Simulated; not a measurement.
The gradient vanishes at this geometry of [Li(OH)]+.

```xyz
3

Li    -1.0210    -0.8675    -0.8473
O      0.1962     0.1660     0.1627
H      0.8249     0.7014     0.6846
```
Charge +1, spin multiplicity 2.

**Question.** A frequency calculation with frozen-core CCSD(T)/def2-TZVP, unrestricted follows. What does it show?

**Answer.** Saddle of order 2, 170i, 170i cm⁻¹. Harmonic wavenumbers (cm⁻¹): 170i, 170i, 473, 3715. The lowest imaginary mode moves mainly H3. Stepping along it and relaxing lowers the energy by 0.11 kcal/mol: the bonds are kept (that point against this one: sorted bond angles differing by up to 27°), and the point group is then Cs (minimum). At the final point <S²> of the reference = 0.76. Frozen core orbitals: 1, fewer than the noble-gas cores hold.
